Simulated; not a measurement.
One change: `C[S][Sn][Cl]` becomes `C[S][Sn][O][SiH3]`.

PBE0-D4/def2-TZVP geometries, multiplicity 1. Each molecule was computed in one conformer, which needn't be the lowest.

Elements past krypton have def2 core potentials.

```
                             property  `C[S][Sn][Cl]`
    HOMO energy (PBE/def2-TZVPP) / eV           -6.15
  HOMO energy (B3LYP/def2-TZVPP) / eV           -7.02
 HOMO–LUMO gap (PBE0/def2-TZVPP) / eV            4.64
LUMO energy (ωB97M-V/def2-TZVPP) / eV           -0.87
HOMO energy (ωB97M-V/def2-TZVPP) / eV           -9.23
HOMO–LUMO gap (B3LYP/def2-TZVPP) / eV            4.24
```

Task: Give the same properties after the change, and the shifts. (An estimate is asked.)

Result: The calculation gave: 
| property | `C[S][Sn][O][SiH3]` | shift |
| --- | --- | --- |
| HOMO energy (PBE/def2-TZVPP) / eV | -5.96 | 0.19 |
| HOMO energy (B3LYP/def2-TZVPP) / eV | -6.82 | 0.20 |
| HOMO–LUMO gap (PBE0/def2-TZVPP) / eV | 4.73 | 0.09 |
| LUMO energy (ωB97M-V/def2-TZVPP) / eV | -0.63 | 0.24 |
| HOMO energy (ωB97M-V/def2-TZVPP) / eV | -9.07 | 0.16 |
| HOMO–LUMO gap (B3LYP/def2-TZVPP) / eV | 4.30 | 0.06 |

With PBE0 the HOMO rises by 0.18 eV and the LUMO rises by 0.27 eV, so the gap widens by about 0.09 eV. PBE moves the HOMO by 0.19 eV and ωB97M-V by 0.16 eV.

B3LYP here is the variant with VWN-RPA as its local correlation; programs differ in this.

Wall times of runs on species here (7 to 11 atoms): PBE0-D4/def2-TZVPP single point (2 runs), 7.5 to 8 s each on 2 threads, plus one NVIDIA H100 GPU for one of the runs; PBE0-D4/def2-TZVP relaxation (2 runs), 57 to 70 s each on 2 threads, plus one NVIDIA H100 GPU for one of the runs. The processor was AMD EPYC 7R13 (where recorded). Some hosts and some GPUs were shared, so the times are rough. The program was a development build.
